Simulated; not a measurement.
Values are calculated unless marked as measured or tabulated.
Pu92+, configuration [He]. Level of theory: scalar-relativistic Kohn-Sham, LDA (Slater exchange, VWN5 correlation), spin-polarised, spherical densities, finite nucleus; Fermi nuclear charge, rms radius 5.8948 fm (a radial shooting solver on a logarithmic mesh with Libxc functionals).

Normalised radial functions P(r) = r R(r), r in bohr:

```
   r/bohr * 1s, o 2s (the largest magnitude, 7.61, reaches the edge; | marks zero, & curves that meet)
 0.001124                             |    o      *
 0.001351                             |     o       *
 0.001624                             |     o        *
 0.001952                             |      o         *
 0.002346                             |      o           *
 0.002842                             |       o            *
 0.003417                             |       o             *
 0.004107                             |        o              *
 0.004936                             |        o               *
 0.005934                             |        o                *
 0.007132                             |       o                  *
 0.008642                             |      o                   *
  0.01039                             |     o                   *
  0.01249                             |   o                    *
  0.01501                             |o                    *
  0.01804                           o |                  *
  0.02169                       o     |               *
  0.02628                   o         |           *
  0.03158                o            |       *
  0.03796              o              |    *
  0.04563             o               |  *
  0.05485              o              |*
  0.06646                o            |*
  0.07989                    o        *
  0.09603                       o     *
   0.1154                          o  *
   0.1387                            o*
   0.1668                            o*
```

1s: eigenvalue -136106 eV, 0 radial nodes, <r> = 0.0132 bohr, 90 % of the charge inside 0.0244 bohr. 2s (empty): eigenvalue -34830 eV, 1 radial node at r = 0.0160 bohr, <r> = 0.0533 bohr, 90 % of the charge inside 0.0830 bohr.

Time and hardware: the run behind this needed 0.05 s (wall time) on one thread (processor not recorded).
